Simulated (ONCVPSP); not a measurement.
**Th: one change to an ONCV potential, before and after**

thorium, optimised norm-conserving Vanderbilt (ONCV), made with ONCVPSP 4.0.1 (LDA (Perdew-Wang 92), scalar-relativistic). Core [Xe] 4f14 5d10, reference 6s2 6p6 6d2 7s1 (charge +1). Waves: 6s+7s: rc 2.50 bohr, ncon 3, nbas 7, qcut 4.8 1/bohr, 2 projectors; 6p: rc 1.75 bohr, ncon 4, nbas 9, qcut 3.8 1/bohr, 1 projector; 6d: rc 3.80 bohr, ncon 4, nbas 8, qcut 3.6 1/bohr, 2 projectors, debl 0.8 Ha; f scattering state at 0.23 Ha: rc 3.65 bohr, ncon 4, nbas 8, qcut 3.5 1/bohr, 2 projectors, debl 2.8 Ha. Local part: polynomial inside 1.75 bohr (lpopt 3, dvloc0 -1 Ha). Core correction: none.

In the f channel the program set the typed energies aside and used -0.369, 2.431 Ha.

Change: local potential polynomial inside 1.20 bohr (lpopt 5, dvloc0 4 Ha).

Cutoffs: the cutoffs (Ha) at which the residual kinetic energy of the hardest occupied pseudo-wave falls to 1 and 0.1 mHa per electron; they do not see the model core or the augmentation charge, which bear on the density cutoff. Errors are all-electron minus pseudo energies relative to the spin-unpolarised reference configuration.

Q: What does the change do?

A: The potential gets neither clearly harder nor softer (54 Ha and 87 Ha → 54 Ha and 87 Ha); a bound ghost appears in p, s, which as a rule spoils a file; the lowest positive-energy flag moves from s at 37.7 eV to d at 75.2 eV; of the 4 tests that both files solve, the error grows in 2 and shrinks in 0 by more than 15 % and 0.3 meV (median size 3.5 → 5.5 meV); the range in which the s phases agree widens (upper end 1.3 → 3.4); the range in which the p phases agree widens (upper end 0.2 → 3.9). In the separable form a ghost depends on how the local part lies against the semilocal potential of the channel, so the choice of the local part can create or remove one.

| quantity | base | changed |
| --- | --- | --- |
| cutoff, loose | 54 Ha | 54 Ha |
| cutoff, tight | 87 Ha | 87 Ha |
| bound ghosts | none | s, p |
| GHOST(+) flags under 300 eV | s at 37.7 eV, f at 62.6 eV | d at 75.2 eV |
| error for 6s2 6p6 6d2 7s2, meV [ΔE -7.09 eV] | +1.2 | +0.9 |
| error for 6s2 6p6 6d2 7s0, meV [ΔE 12.47 eV] | -5.3 | -6.2 |
| error for 6s2 6p6 6d1 7s0, meV [ΔE 31.50 eV] | +1.6 | -4.8 |
| error for 5f1 6s2 6p6 6d2 7s0, meV [ΔE 1.10 eV] | +825 | +825 |
| s: phases at 2.55 bohr within 0.05 rad from the reference energy up to (Ha; the scan ends near 5) | 1.3 | 3.4 |
| p: phases at 1.78 bohr within 0.05 rad from the reference energy up to (Ha; the scan ends near 5) | 0.2 | 3.9 |
| d: phases at 3.85 bohr within 0.05 rad from the reference energy up to (Ha; the scan ends near 5) | 2.3 | 2.1 |
| f: phases at 3.71 bohr within 0.05 rad from the reference energy up to (Ha; the scan ends near 5) | -0.3 | -0.3 |

Base: These tests converged, but a pseudo level misses the all-electron one widely, so the file describes the atom poorly there or has found another state: 5f1 6s2 6p6 6d2 7s0: 5f by 1.6 eV. Changed file: These tests converged, but a pseudo level misses the all-electron one widely, so the file describes the atom poorly there or has found another state: 5f1 6s2 6p6 6d2 7s0: 5f by 1.6 eV. A true bound ghost makes a file unfit for plane-wave use even where its test errors are small: the radial tests pick states by their node count and pass the ghost by.

Of two timed runs behind this, the shorter needed 10 s of wall time and the longer 11 s, on one thread (processor not recorded).
